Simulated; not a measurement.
[OsCp(C5H4Cl)]+ (C₁₀H₉ClOs⁺), 21 atoms. Hardware: 2 threads of AMD EPYC 7R13 on a shared host and a share (18 GiB) of an NVIDIA H100 80GB HBM3.

In the def2 sets Os takes a core potential; there is no spin–orbit coupling. Correlated methods freeze 15 core orbitals; core or outer-core shells of Os are correlated, in sets that lack core-valence functions. Single mean-field runs in def2-TZVP are fitted with def2-universal-jkfit.

(1) How many basis functions does each of these runs have, and roughly what does it cost? PBE0-D4/def2-TZVP, charge 1 doublet, energy, from earlier orbitals; LC-ωPBE (ω = 0.10 bohr⁻¹)/def2-SVP, charge 0 singlet at the geometry of the charge 1 doublet, energy, from earlier orbitals; PBE-D4/def2-SVP, charge 1 quartet, energy with a search over starts; CCSD(T)/def2-SVP, charge 1 quartet, energy, from earlier orbitals; PBE-D4/def2-TZVP, charge 0 singlet at the geometry of the charge 1 doublet, energy, from earlier orbitals; PBE0-D4/def2-TZVP, charge 0 singlet at the geometry of the charge 1 doublet, energy; PBE-D4/def2-TZVP, charge 1 quartet, energy, from earlier orbitals; PBE-D4/def2-TZVP, charge 1 doublet, energy, from earlier orbitals; r2SCAN-D4/def2-TZVP, charge 1 doublet, energy and forces, from earlier orbitals; LC-ωPBE (ω = 0.20 bohr⁻¹)/def2-SVP, charge 1 doublet, energy, from earlier orbitals; LC-ωPBE (ω = 0.20 bohr⁻¹)/def2-SVP, charge 2 singlet at the geometry of the charge 1 doublet, energy, from earlier orbitals; PBE-D4/def2-TZVP, charge 2 singlet at the geometry of the charge 1 doublet, energy, from earlier orbitals.

## Answers

(1) Other jobs shared the machine, so times can vary by a factor of up to 3. A dash marks memory too small to be measured apart from the calling script's.

```csv
run,functions,fitting or Cholesky vectors,wall time,peak host memory (GiB)
"PBE-D4/def2-TZVP, charge 2 singlet at the geometry of the charge 1 doublet, energy, from earlier orbitals",441,1267,6 s,–
"LC-ωPBE (ω = 0.10 bohr⁻¹)/def2-SVP, charge 0 singlet at the geometry of the charge 1 doublet, energy, from earlier orbitals",235,2594,6 s,0.95
"PBE-D4/def2-TZVP, charge 0 singlet at the geometry of the charge 1 doublet, energy, from earlier orbitals",441,1267,6 s,–
"PBE-D4/def2-TZVP, charge 1 doublet, energy, from earlier orbitals",441,1267,7 s,0.91
"PBE-D4/def2-SVP, charge 1 quartet, energy with a search over starts",235,2594,7.5 s,0.92
"PBE0-D4/def2-TZVP, charge 1 doublet, energy, from earlier orbitals",441,1267,8.5 s,0.92
"PBE0-D4/def2-TZVP, charge 0 singlet at the geometry of the charge 1 doublet, energy",441,1267,8.5 s,0.86
"LC-ωPBE (ω = 0.20 bohr⁻¹)/def2-SVP, charge 2 singlet at the geometry of the charge 1 doublet, energy, from earlier orbitals",235,2594,11 s,0.88
"PBE-D4/def2-TZVP, charge 1 quartet, energy, from earlier orbitals",441,1267,11 s,0.9
"r2SCAN-D4/def2-TZVP, charge 1 doublet, energy and forces, from earlier orbitals",441,1267,14 s,1.1
"LC-ωPBE (ω = 0.20 bohr⁻¹)/def2-SVP, charge 1 doublet, energy, from earlier orbitals",235,2594,16 s,1
"CCSD(T)/def2-SVP, charge 1 quartet, energy, from earlier orbitals",235,2396,52 s,1.6
```
